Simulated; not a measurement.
Reactions of AlBClH$_{3}$OS, SMILES `SB[O][AlH][Cl]`.

Computed with an electronic-structure code on PBE0-D4/def2-TZVP structures; ΔE is electronic, products minus reactants. CCSD(T)/CBS is the MP2 limit (def2-TZVPP, def2-QZVPP) plus CCSD(T) − MP2 in def2-TZVPP, frozen cores. This one scheme is used for every species. DFT in def2-TZVPP. One conformer a species, not always the lowest. Close contacts that the SMILES don't draw, and that count in the energies: H···Al 1.99 Å in `B[NH][AlH][Cl]`.

```
                                                             reaction  r2SCAN-D4 (eV)  PBE-D4 (eV)  CCSD(T)/CBS(def2) (eV)
`SB[O][AlH][Cl]` + `CC(C)O[SiH3]` → `[SiH3]OBS` + `CC(C)[O][AlH][Cl]`            0.07         0.05                    0.07
   `SB[O][AlH][Cl]` + `N[SiH](O)F` → `O[SiH](F)NBS` + `[OH][AlH][Cl]`            0.16         0.11                    0.15
                  `SB[O][AlH][Cl]` + `CSC` → `CSBS` + `C[O][AlH][Cl]`            0.95         0.87                    1.01
                   `SB[O][AlH][Cl]` + `BN` → `B[NH][AlH][Cl]` + `OBS`            0.69         0.64                    0.72
       `SB[O][AlH][Cl]` + `BN[SiH3]` → `B[NH][AlH][Cl]` + `[SiH3]OBS`            0.21         0.21                    0.25
          `SB[O][AlH][Cl]` + `C=C(C)F` → `C=C(F)BS` + `C[O][AlH][Cl]`            1.86         1.75                    1.88
         `SB[O][AlH][Cl]` + `N[SiH3]` → `[SiH3][NH][AlH][Cl]` + `OBS`            0.39         0.33                    0.39
                         `SB[O][AlH][Cl]` + H₂ → `[AlH2][Cl]` + `OBS`            1.36         1.24                    1.34
                       `SB[O][AlH][Cl]` + H₂ → `BS` + `[OH][AlH][Cl]`            1.10         1.03                    1.04
                    `SB[O][AlH][Cl]` + NH₃ → `[NH2][AlH][Cl]` + `OBS`            0.47         0.42                    0.50
```

Largest T1 diagnostic: 0.015, for `BS`.

Wall times of runs on species here (2 to 15 atoms): PBE-D4/def2-TZVPP single point (23 runs), 0.1 to 9.1 s each on 2 to 4 threads; PBE0-D4/def2-TZVP vibrational analysis (23 runs), 0.15 s to 4.1 min each on 2 to 4 threads, plus one NVIDIA H100 GPU for one of the runs. They ran on various AMD EPYC, Arm Neoverse and Intel Xeon processors (where recorded). Some hosts and some GPUs were shared, so the times are rough. The program was a development build.
